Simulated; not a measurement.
Candidate structures and what became of them. C2H9NSi, drawn as CCN[SiH3]. Multiplicity 1 throughout.

Start A:

```xyz
13

C     -1.9733     0.0088     0.2371
C     -0.5442    -0.4238    -0.0688
N      0.3678     0.7104     0.0918
Si     2.0359     0.2133    -0.3592
H     -2.2761     0.8331    -0.4432
H     -2.6631    -0.8490     0.0905
H     -2.0527     0.3552     1.2894
H     -0.2632    -1.2535     0.6194
H     -0.5129    -0.7961    -1.1173
H      0.4011     0.9613     1.1069
H      2.9533     1.3443    -0.1565
H      2.0659    -0.1894    -1.7734
H      2.4614    -0.9148     0.4832
```
Charge 0, spin multiplicity 1.

Level of theory: PBE0/def2-TZVP, restricted.

```csv
,start,first stationary point,final structure,"point group; torsions C1-C2-N3-Si4, H5-C1-C2-N3, C2-N3-Si4-H11 (°)",ΔE (kcal/mol)
A,force-field geometry of the drawing,minimum,same bonds,"C1; -152, 59, 175",0.0
B,"torsions set: C1-C2-N3-Si4 = 180 deg, H5-C1-C2-N3 = 120 deg, C2-N3-Si4-H11 = 180 deg",minimum,same bonds,"C1; -152, 180, 175",0.0
C,"torsions set: C1-C2-N3-Si4 = -60 deg, H5-C1-C2-N3 = -60 deg, C2-N3-Si4-H11 = -120 deg",minimum,same bonds,"C1; -48, -58, -170",1.2
D,"torsions set: C1-C2-N3-Si4 = 180 deg, H5-C1-C2-N3 = 180 deg, C2-N3-Si4-H11 = -60 deg",minimum,same bonds,"C1; -152, 180, -65",0.0
E,"torsions set: C1-C2-N3-Si4 = -120 deg, H5-C1-C2-N3 = 180 deg, C2-N3-Si4-H11 = 180 deg",minimum,same bonds,"C1; -152, 180, 174",0.0
F,"torsions set: C1-C2-N3-Si4 = 120 deg, H5-C1-C2-N3 = -120 deg, C2-N3-Si4-H11 = -60 deg",minimum,same bonds,"C1; 94, -59, -65",0.3
```

ΔE is the electronic energy of the final structure above the lowest one found. Bonds are judged by distance (1.2 times the sum of covalent radii, 1.32 for bridging hydrogen, 1.5 where pieces are held stiffly; atoms across a flat four-ring of two O, N, S or halogen bridges, and doubly bridged s-block atoms, are not joined). A few starts can't show that the lowest structure is among them.
